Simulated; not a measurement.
Reactions of `[SiH3]C1N[SiH2]1`.

Calculated with an electronic-structure code (gas phase, PBE0-D4/def2-TZVP geometries, no zero-point term in ΔE). CCSD(T)/CBS adds triple-zeta CCSD(T) − MP2 to the extrapolated MP2 energy (def2 sets, frozen cores). This one scheme is used for every species. Elements past krypton have def2 core potentials. For Ge, Se, Sn outer-core shells are correlated without core-valence functions, which leaves a few kJ/mol of doubt a bond. Scalar relativity is left out up to krypton. Each species was taken in one conformer, which may not be the lowest. Close contacts that the SMILES don't draw, and that count in the energies: H···Si 1.61 Å in `ClC1[SiH2][SiH2]1`; H···Si 1.61 Å in `[SiH3]C1(Cl)[SiH2][SiH2]1`.

```json
{"reaction": "`[SiH3]C1N[SiH2]1` + `NCS` → `NCS[SiH3]` + `C1N[SiH2]1`", "CCSD/CBS(def2) (eV)": "-0.51", "MP2/CBS(def2) (eV)": "-0.53", "CCSD(T)/CBS(def2) (eV)": "-0.50"}
{"reaction": "`[SiH3]C1N[SiH2]1` + `NB[SeH]` → `NB[Se][SiH3]` + `C1N[SiH2]1`", "CCSD/CBS(def2) (eV)": "-0.56", "MP2/CBS(def2) (eV)": "-0.59", "CCSD(T)/CBS(def2) (eV)": "-0.56"}
{"reaction": "`[SiH3]C1N[SiH2]1` + `[OH][Sn][Cl]` → `[SiH3][O][Sn][Cl]` + `C1N[SiH2]1`", "CCSD/CBS(def2) (eV)": "-1.15", "MP2/CBS(def2) (eV)": "-1.11", "CCSD(T)/CBS(def2) (eV)": "-1.10"}
{"reaction": "`[SiH3]C1N[SiH2]1` + `ClC1[SiH2][SiH2]1` → `[SiH3]C1(Cl)[SiH2][SiH2]1` + `C1N[SiH2]1`", "CCSD/CBS(def2) (eV)": "-0.13", "MP2/CBS(def2) (eV)": "-0.17", "CCSD(T)/CBS(def2) (eV)": "-0.14"}
{"reaction": "`[SiH3]C1N[SiH2]1` + `[OH][GeH]([OH])[OH]` → `[OH][Ge]([OH])([OH])[SiH3]` + `C1N[SiH2]1`", "CCSD/CBS(def2) (eV)": "-0.11", "MP2/CBS(def2) (eV)": "-0.05", "CCSD(T)/CBS(def2) (eV)": "-0.10"}
{"reaction": "`[SiH3]C1N[SiH2]1` + H–F → `FC1N[SiH2]1` + SiH₄", "CCSD/CBS(def2) (eV)": "0.78", "MP2/CBS(def2) (eV)": "0.95", "CCSD(T)/CBS(def2) (eV)": "0.82"}
{"reaction": "`[SiH3]C1N[SiH2]1` + `C[SiH](O)O` → `C[SiH](O)O[SiH3]` + `C1N[SiH2]1`", "CCSD/CBS(def2) (eV)": "-1.06", "MP2/CBS(def2) (eV)": "-1.01", "CCSD(T)/CBS(def2) (eV)": "-1.02"}
```

Largest T1 diagnostic: 0.017, for `[OH][Sn][Cl]`.

Wall times of runs on species here (2 to 13 atoms): PBE0-D4/def2-TZVP relaxation (17 runs), 0.76 to 71 s each on 2 to 4 threads, plus one NVIDIA H100 GPU for 2 of the runs; PBE0-D4/def2-TZVP vibrational analysis (13 runs), 1.2 s to 2.9 min each on 2 to 4 threads. They ran on various AMD EPYC, Arm Neoverse and Intel Xeon processors (where recorded). Some hosts and some GPUs were shared, and the program was a development build.
